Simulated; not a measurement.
A short molecular-dynamics run on `C[O][GaH][OH]`.

```yaml
crystal:
  periodic: [false, false, false]
  atoms:
    - {symbol: C, position_ang: [-0.138896, 1.437138, -0.481119]}
    - {symbol: O, position_ang: [0.323712, 0.231065, -1.042929]}
    - {symbol: Ga, position_ang: [0.338568, -1.301459, -0.156876]}
    - {symbol: O, position_ang: [-0.293966, -1.141501, 1.506020]}
    - {symbol: H, position_ang: [0.667879, 2.178260, -0.484709]}
    - {symbol: H, position_ang: [-0.494188, 1.322603, 0.548859]}
    - {symbol: H, position_ang: [-0.962515, 1.831807, -1.086043]}
    - {symbol: H, position_ang: [0.858280, -2.601175, -0.813537]}
    - {symbol: H, position_ang: [-0.298864, -1.956727, 2.010334]}
basis:
  gaussian: {orbitals: "6-31G*"}
hamiltonian: {xc: {name: revPBE}, dispersion: d3bj}
md: {timestep: 0.5 fs, n_steps: 50, ensemble: nvt_langevin, temperature: 700, initial_velocities: maxwell_boltzmann, friction: 0.01, seed: 782}
```

```sh
$ dft run in.yaml --threads 2 --pin off --events-out ev --progress --plain --max-ram 32768MiB --backend cpu
```

| step | time (fs) | potential energy (eV) | kinetic (eV) | T (K) | conserved (eV) |
| --- | --- | --- | --- | --- | --- |
| 0 | 0.0 | -57578.5556 | 0.7239 | 622 | – |
| 1 | 0.5 | -57578.5438 | 0.7268 | 625 | – |
| 2 | 1.0 | -57578.5232 | 0.7208 | 620 | – |
| 3 | 1.5 | -57578.4957 | 0.6823 | 586 | – |
| 4 | 2.0 | -57578.4639 | 0.6915 | 594 | – |
| 5 | 2.5 | -57578.4369 | 0.6677 | 574 | – |
| 6 | 3.0 | -57578.4157 | 0.6620 | 569 | – |
| 7 | 3.5 | -57578.3972 | 0.6400 | 550 | – |
| 8 | 4.0 | -57578.3848 | 0.6246 | 537 | – |
| 9 | 4.5 | -57578.3737 | 0.5891 | 506 | – |
| 10 | 5.0 | -57578.3613 | 0.5302 | 456 | – |
| 11 | 5.5 | -57578.3482 | 0.5018 | 431 | – |
| 12 | 6.0 | -57578.3323 | 0.4973 | 427 | – |
| 13 | 6.5 | -57578.3126 | 0.5174 | 445 | – |
| 14 | 7.0 | -57578.2868 | 0.5195 | 447 | – |
| 15 | 7.5 | -57578.2577 | 0.4530 | 389 | – |
| 16 | 8.0 | -57578.2324 | 0.4146 | 356 | – |
| 17 | 8.5 | -57578.2182 | 0.3882 | 334 | – |
| 18 | 9.0 | -57578.2179 | 0.3952 | 340 | – |
| 19 | 9.5 | -57578.2286 | 0.4164 | 358 | – |
| 20 | 10.0 | -57578.2453 | 0.4358 | 375 | – |
| 21 | 10.5 | -57578.2619 | 0.4731 | 407 | – |
| 22 | 11.0 | -57578.2724 | 0.4977 | 428 | – |
| 23 | 11.5 | -57578.2732 | 0.5085 | 437 | – |
| 24 | 12.0 | -57578.2648 | 0.5311 | 457 | – |
| 25 | 12.5 | -57578.2529 | 0.5072 | 436 | – |
| 26 | 13.0 | -57578.2448 | 0.4662 | 401 | – |
| 27 | 13.5 | -57578.2491 | 0.4964 | 427 | – |
| 28 | 14.0 | -57578.2638 | 0.5672 | 488 | – |
| 29 | 14.5 | -57578.2812 | 0.5442 | 468 | – |
| 30 | 15.0 | -57578.2976 | 0.5941 | 511 | – |
| 31 | 15.5 | -57578.3034 | 0.6559 | 564 | – |
| 32 | 16.0 | -57578.2922 | 0.6467 | 556 | – |
| 33 | 16.5 | -57578.2642 | 0.6484 | 557 | – |
| 34 | 17.0 | -57578.2284 | 0.6243 | 537 | – |
| 35 | 17.5 | -57578.1991 | 0.6383 | 549 | – |
| 36 | 18.0 | -57578.1851 | 0.5860 | 504 | – |
| 37 | 18.5 | -57578.1886 | 0.5821 | 500 | – |
| 38 | 19.0 | -57578.1984 | 0.5923 | 509 | – |
| 39 | 19.5 | -57578.1985 | 0.6276 | 539 | – |
| 40 | 20.0 | -57578.1828 | 0.6473 | 556 | – |
| 41 | 20.5 | -57578.1586 | 0.6415 | 551 | – |
| 42 | 21.0 | -57578.1326 | 0.6408 | 551 | – |
| 43 | 21.5 | -57578.1153 | 0.5941 | 511 | – |
| 44 | 22.0 | -57578.1165 | 0.6147 | 528 | – |
| 45 | 22.5 | -57578.1337 | 0.6250 | 537 | – |
| 46 | 23.0 | -57578.1621 | 0.6562 | 564 | – |
| 47 | 23.5 | -57578.1948 | 0.7007 | 602 | – |
| 48 | 24.0 | -57578.2190 | 0.7641 | 657 | – |
| 49 | 24.5 | -57578.2217 | 0.7781 | 669 | – |
| 50 | 25.0 | -57578.1926 | 0.8167 | 702 | – |

Velocities are drawn at the set temperature; a run this short doesn't reach equilibrium.

Frames (Å, forces in eV/Å):

```xyz
9
time=0.0 fs
C    -0.139    1.437   -0.481   -0.148    0.255    0.256
O     0.324    0.231   -1.043    0.302   -0.006   -0.836
Ga    0.339   -1.301   -0.157    0.151   -0.588   -0.060
O    -0.294   -1.142    1.506   -0.324    0.956    0.325
H     0.668    2.178   -0.485    0.295    0.274   -0.007
H    -0.494    1.323    0.549   -0.128   -0.003    0.347
H    -0.963    1.832   -1.086   -0.300    0.148   -0.225
H     0.858   -2.601   -0.814    0.098   -0.206   -0.151
H    -0.299   -1.957    2.010    0.053   -0.830    0.351
9
time=1.0 fs
C    -0.139    1.439   -0.476   -0.530   -0.716    0.020
O     0.329    0.224   -1.044    0.086    0.447   -0.877
Ga    0.336   -1.297   -0.156    0.285   -0.809   -0.274
O    -0.289   -1.150    1.503   -0.386    0.428    0.792
H     0.663    2.139   -0.487    1.073    1.091   -0.020
H    -0.469    1.314    0.552   -0.276   -0.006    0.578
H    -0.964    1.843   -1.069   -0.340    0.099   -0.261
H     0.883   -2.578   -0.839    0.059   -0.186   -0.088
H    -0.313   -2.001    1.966    0.029   -0.348    0.131
9
time=2.0 fs
C    -0.138    1.440   -0.471   -0.909   -1.339   -0.038
O     0.335    0.217   -1.045   -0.115    0.846   -0.906
Ga    0.333   -1.293   -0.154    0.430   -1.025   -0.503
O    -0.283   -1.158    1.500   -0.504   -0.503    1.411
H     0.667    2.108   -0.486    1.594    1.642   -0.046
H    -0.449    1.308    0.564   -0.328    0.003    0.528
H    -0.967    1.855   -1.056   -0.239    0.005   -0.194
H     0.907   -2.554   -0.862    0.020   -0.171   -0.030
H    -0.329   -2.052    1.924    0.051    0.540   -0.223
9
time=3.0 fs
C    -0.137    1.440   -0.466   -0.717   -1.374    0.144
O     0.340    0.211   -1.047   -0.331    1.245   -0.909
Ga    0.331   -1.289   -0.153    0.589   -1.253   -0.738
O    -0.277   -1.167    1.497   -0.657   -1.302    1.863
H     0.685    2.089   -0.486    1.437    1.613   -0.055
H    -0.433    1.310    0.582   -0.275    0.009    0.214
H    -0.971    1.870   -1.042   -0.120   -0.097   -0.148
H     0.932   -2.533   -0.883   -0.032   -0.132    0.039
H    -0.347   -2.100    1.880    0.106    1.291   -0.409
9
time=4.0 fs
C    -0.137    1.439   -0.463   -0.059   -1.083    0.478
O     0.344    0.205   -1.050   -0.528    1.625   -0.904
Ga    0.328   -1.285   -0.151    0.764   -1.485   -0.979
O    -0.270   -1.176    1.496   -0.792   -1.642    2.033
H     0.711    2.085   -0.488    0.833    1.210   -0.040
H    -0.419    1.310    0.605   -0.186    0.035   -0.223
H    -0.973    1.885   -1.025   -0.077   -0.176   -0.154
H     0.958   -2.514   -0.906   -0.109   -0.055    0.134
H    -0.367   -2.133    1.833    0.153    1.572   -0.345
9
time=5.0 fs
C    -0.136    1.437   -0.459    0.787   -0.609    0.692
O     0.348    0.201   -1.054   -0.679    1.935   -0.876
Ga    0.326   -1.281   -0.150    0.926   -1.660   -1.182
O    -0.264   -1.187    1.496   -0.858   -1.557    1.983
H     0.739    2.091   -0.493    0.027    0.637    0.007
H    -0.405    1.310    0.625   -0.104    0.053   -0.564
H    -0.973    1.895   -1.010   -0.063   -0.229   -0.169
H     0.984   -2.495   -0.929   -0.186    0.013    0.228
H    -0.383   -2.152    1.785    0.150    1.417   -0.121
9
time=6.0 fs
C    -0.135    1.435   -0.454    1.379   -0.178    0.666
O     0.351    0.197   -1.059   -0.782    2.187   -0.808
Ga    0.324   -1.277   -0.149    1.059   -1.791   -1.313
O    -0.259   -1.198    1.498   -0.823   -1.046    1.750
H     0.763    2.102   -0.499   -0.607    0.167    0.061
H    -0.394    1.311    0.639   -0.049    0.040   -0.740
H    -0.976    1.900   -0.998    0.007   -0.285   -0.133
H     1.007   -2.477   -0.952   -0.262    0.074    0.320
H    -0.399   -2.156    1.740    0.077    0.832    0.197
9
time=7.0 fs
C    -0.131    1.432   -0.448    1.899    0.183    0.463
O     0.353    0.194   -1.064   -0.851    2.398   -0.723
Ga    0.322   -1.273   -0.149    1.174   -1.898   -1.372
O    -0.255   -1.210    1.501   -0.669   -0.076    1.410
H     0.782    2.115   -0.504   -1.080   -0.215    0.105
H    -0.380    1.315    0.645   -0.046   -0.018   -0.689
H    -0.975    1.899   -0.986    0.004   -0.287   -0.141
H     1.030   -2.459   -0.971   -0.333    0.119    0.398
H    -0.418   -2.150    1.700   -0.097   -0.205    0.550
9
time=8.0 fs
C    -0.127    1.430   -0.441    2.350    0.346    0.178
O     0.355    0.192   -1.070   -0.894    2.551   -0.607
Ga    0.321   -1.270   -0.148    1.257   -1.941   -1.396
O    -0.251   -1.223    1.505   -0.509    0.663    1.187
H     0.794    2.126   -0.508   -1.338   -0.449    0.131
H    -0.362    1.319    0.648   -0.090   -0.096   -0.480
H    -0.971    1.893   -0.972   -0.129   -0.204   -0.213
H     1.051   -2.439   -0.986   -0.379    0.121    0.445
H    -0.436   -2.150    1.668   -0.269   -0.991    0.755
9
time=9.0 fs
C    -0.122    1.428   -0.434    2.422    0.393   -0.167
O     0.357    0.191   -1.075   -0.887    2.623   -0.474
Ga    0.319   -1.268   -0.148    1.302   -1.912   -1.386
O    -0.248   -1.236    1.510   -0.472    0.717    1.127
H     0.792    2.133   -0.506   -1.288   -0.497    0.107
H    -0.344    1.323    0.649   -0.168   -0.184   -0.223
H    -0.966    1.884   -0.963   -0.205   -0.151   -0.209
H     1.067   -2.421   -0.992   -0.394    0.083    0.447
H    -0.452   -2.163    1.643   -0.310   -1.072    0.778
9
time=10.0 fs
C    -0.113    1.428   -0.426    2.121    0.321   -0.547
O     0.359    0.193   -1.079   -0.826    2.609   -0.340
Ga    0.317   -1.266   -0.148    1.313   -1.844   -1.341
O    -0.246   -1.249    1.514   -0.606    0.065    1.162
H     0.778    2.137   -0.499   -0.965   -0.368    0.053
H    -0.330    1.328    0.648   -0.237   -0.280    0.099
H    -0.961    1.874   -0.956   -0.241   -0.108   -0.182
H     1.078   -2.405   -0.993   -0.389    0.028    0.423
H    -0.475   -2.187    1.623   -0.169   -0.423    0.674
9
time=11.0 fs
C    -0.102    1.428   -0.419    1.395    0.099   -0.879
O     0.359    0.196   -1.082   -0.705    2.517   -0.230
Ga    0.316   -1.264   -0.148    1.273   -1.740   -1.230
O    -0.244   -1.261    1.520   -0.853   -0.924    1.177
H     0.761    2.137   -0.490   -0.453   -0.058   -0.033
H    -0.320    1.327    0.647   -0.281   -0.336    0.350
H    -0.962    1.859   -0.952   -0.129   -0.081   -0.062
H     1.083   -2.389   -0.990   -0.353   -0.062    0.362
H    -0.500   -2.219    1.606    0.105    0.583    0.545
9
time=12.0 fs
C    -0.090    1.429   -0.413    0.527   -0.351   -0.934
O     0.358    0.200   -1.085   -0.528    2.376   -0.134
Ga    0.315   -1.262   -0.148    1.188   -1.592   -1.076
O    -0.242   -1.274    1.527   -1.108   -1.861    1.123
H     0.738    2.141   -0.480    0.199    0.355   -0.128
H    -0.312    1.318    0.649   -0.288   -0.319    0.398
H    -0.960    1.838   -0.950   -0.109    0.013    0.034
H     1.084   -2.371   -0.989   -0.294   -0.177    0.285
H    -0.522   -2.255    1.597    0.413    1.556    0.431
9
time=13.0 fs
C    -0.078    1.431   -0.408   -0.384   -0.902   -0.846
O     0.356    0.207   -1.090   -0.323    2.146   -0.039
Ga    0.314   -1.260   -0.149    1.083   -1.371   -0.932
O    -0.240   -1.287    1.534   -1.202   -2.193    0.994
H     0.712    2.149   -0.470    0.921    0.837   -0.207
H    -0.303    1.302    0.653   -0.277   -0.256    0.354
H    -0.955    1.818   -0.949   -0.165    0.122    0.108
H     1.083   -2.352   -0.988   -0.219   -0.311    0.190
H    -0.538   -2.277    1.594    0.565    1.930    0.379
9
time=14.0 fs
C    -0.067    1.431   -0.405   -0.977   -1.249   -0.632
O     0.353    0.215   -1.095   -0.112    1.838    0.062
Ga    0.314   -1.259   -0.150    0.937   -1.042   -0.770
O    -0.238   -1.302    1.540   -1.049   -1.781    0.783
H     0.693    2.165   -0.459    1.360    1.098   -0.251
H    -0.296    1.284    0.658   -0.235   -0.174    0.236
H    -0.948    1.802   -0.943   -0.293    0.245    0.124
H     1.077   -2.333   -0.982   -0.106   -0.490    0.054
H    -0.540   -2.278    1.595    0.474    1.554    0.395
9
time=15.0 fs
C    -0.056    1.432   -0.401   -1.278   -1.222   -0.469
O     0.350    0.225   -1.102    0.109    1.468    0.185
Ga    0.313   -1.259   -0.152    0.758   -0.627   -0.591
O    -0.237   -1.317    1.546   -0.694   -0.752    0.530
H     0.683    2.189   -0.448    1.372    0.997   -0.250
H    -0.295    1.265    0.661   -0.147   -0.084    0.119
H    -0.945    1.784   -0.936   -0.344    0.371    0.150
H     1.070   -2.312   -0.976    0.043   -0.715   -0.121
H    -0.539   -2.264    1.598    0.181    0.563    0.447
9
time=16.0 fs
C    -0.045    1.432   -0.396   -1.329   -0.830   -0.456
O     0.345    0.235   -1.110    0.343    1.090    0.304
Ga    0.314   -1.259   -0.152    0.581   -0.233   -0.420
O    -0.236   -1.333    1.552   -0.099    0.924    0.225
H     0.680    2.224   -0.436    1.028    0.523   -0.218
H    -0.298    1.243    0.660   -0.046    0.015    0.111
H    -0.945    1.767   -0.927   -0.312    0.489    0.199
H     1.062   -2.296   -0.973    0.179   -0.912   -0.280
H    -0.539   -2.241    1.607   -0.345   -1.065    0.536
9
time=17.0 fs
C    -0.034    1.431   -0.391   -1.150   -0.017   -0.577
O     0.340    0.246   -1.117    0.547    0.658    0.407
Ga    0.314   -1.259   -0.154    0.424    0.087   -0.276
O    -0.237   -1.348    1.558    0.508    2.523   -0.078
H     0.689    2.263   -0.432    0.391   -0.277   -0.119
H    -0.301    1.220    0.658    0.075    0.124    0.152
H    -0.946    1.756   -0.918   -0.206    0.562    0.282
H     1.057   -2.283   -0.971    0.288   -1.061   -0.407
H    -0.541   -2.225    1.619   -0.878   -2.599    0.616
9
time=18.0 fs
C    -0.024    1.427   -0.387   -1.072    0.836   -0.468
O     0.334    0.258   -1.125    0.733    0.169    0.447
Ga    0.315   -1.259   -0.155    0.342    0.258   -0.232
O    -0.236   -1.362    1.563    0.602    2.598   -0.227
H     0.704    2.299   -0.432   -0.185   -1.043   -0.001
H    -0.304    1.195    0.663    0.237    0.284   -0.015
H    -0.947    1.754   -0.907   -0.076    0.584    0.375
H     1.056   -2.276   -0.977    0.315   -1.084   -0.440
H    -0.552   -2.235    1.630   -0.896   -2.601    0.561
9
time=19.0 fs
C    -0.016    1.422   -0.383   -1.212    1.418   -0.212
O     0.329    0.270   -1.131    0.884   -0.316    0.451
Ga    0.316   -1.260   -0.156    0.363    0.235   -0.312
O    -0.235   -1.374    1.569    0.063    1.012   -0.176
H     0.716    2.321   -0.427   -0.472   -1.459    0.056
H    -0.303    1.178    0.673    0.371    0.403   -0.248
H    -0.948    1.757   -0.894    0.056    0.581    0.458
H     1.062   -2.279   -0.991    0.227   -0.940   -0.344
H    -0.571   -2.271    1.646   -0.279   -0.933    0.327
9
time=20.0 fs
C    -0.007    1.419   -0.378   -1.394    1.749    0.070
O     0.325    0.282   -1.136    0.980   -0.783    0.441
Ga    0.316   -1.260   -0.157    0.461    0.068   -0.506
O    -0.234   -1.387    1.573   -0.602   -0.786   -0.034
H     0.722    2.325   -0.422   -0.510   -1.547    0.080
H    -0.295    1.168    0.684    0.454    0.451   -0.412
H    -0.947    1.765   -0.874    0.097    0.563    0.473
H     1.069   -2.292   -1.013    0.050   -0.665   -0.141
H    -0.593   -2.321    1.664    0.463    0.950    0.030
9
time=21.0 fs
C     0.000    1.418   -0.373   -1.609    1.822    0.350
O     0.321    0.294   -1.141    1.017   -1.180    0.419
Ga    0.317   -1.259   -0.159    0.559   -0.129   -0.722
O    -0.233   -1.399    1.577   -1.018   -1.876    0.079
H     0.726    2.315   -0.412   -0.373   -1.363    0.051
H    -0.280    1.164    0.694    0.474    0.444   -0.477
H    -0.947    1.778   -0.847    0.131    0.524    0.443
H     1.073   -2.312   -1.040   -0.136   -0.366    0.084
H    -0.612   -2.364    1.685    0.955    2.124   -0.227
9
time=22.0 fs
C     0.005    1.421   -0.368   -1.772    1.575    0.566
O     0.318    0.306   -1.147    0.977   -1.486    0.418
Ga    0.317   -1.259   -0.160    0.615   -0.278   -0.891
O    -0.232   -1.413    1.582   -1.143   -2.200    0.080
H     0.729    2.293   -0.404   -0.096   -0.944    0.021
H    -0.261    1.159    0.700    0.449    0.427   -0.444
H    -0.947    1.795   -0.815    0.100    0.488    0.354
H     1.072   -2.336   -1.064   -0.287   -0.101    0.280
H    -0.626   -2.388    1.703    1.156    2.519   -0.383
9
time=23.0 fs
C     0.008    1.423   -0.362   -1.985    1.208    0.616
O     0.314    0.317   -1.152    0.884   -1.735    0.435
Ga    0.318   -1.259   -0.162    0.646   -0.417   -1.033
O    -0.231   -1.428    1.586   -0.981   -1.810   -0.040
H     0.735    2.261   -0.394    0.296   -0.357   -0.016
H    -0.242    1.158    0.702    0.381    0.351   -0.270
H    -0.947    1.818   -0.783    0.107    0.422    0.263
H     1.065   -2.365   -1.088   -0.413    0.150    0.462
H    -0.631   -2.385    1.715    1.065    2.187   -0.417
9
time=24.0 fs
C     0.009    1.428   -0.356   -2.053    0.775    0.419
O     0.311    0.327   -1.157    0.729   -1.930    0.471
Ga    0.319   -1.258   -0.164    0.615   -0.510   -1.099
O    -0.230   -1.443    1.591   -0.498   -0.703   -0.300
H     0.743    2.225   -0.388    0.780    0.335   -0.054
H    -0.217    1.161    0.695    0.229    0.193    0.174
H    -0.943    1.846   -0.749    0.024    0.366    0.127
H     1.052   -2.390   -1.111   -0.486    0.337    0.596
H    -0.628   -2.362    1.729    0.658    1.138   -0.335
9
time=25.0 fs
C     0.010    1.434   -0.350   -1.895    0.342    0.036
O     0.309    0.337   -1.163    0.516   -2.068    0.550
Ga    0.319   -1.258   -0.167    0.548   -0.547   -1.116
O    -0.228   -1.457    1.596    0.393    1.247   -0.734
H     0.755    2.190   -0.385    1.266    0.996   -0.091
H    -0.187    1.171    0.685    0.054   -0.049    0.833
H    -0.933    1.877   -0.709   -0.202    0.366   -0.088
H     1.035   -2.414   -1.127   -0.518    0.471    0.682
H    -0.619   -2.326    1.743   -0.163   -0.757   -0.072
```

It took 60 s on 2 threads of an AMD EPYC 7R13 on a shared host, with 0.41 GiB of host memory at the peak.
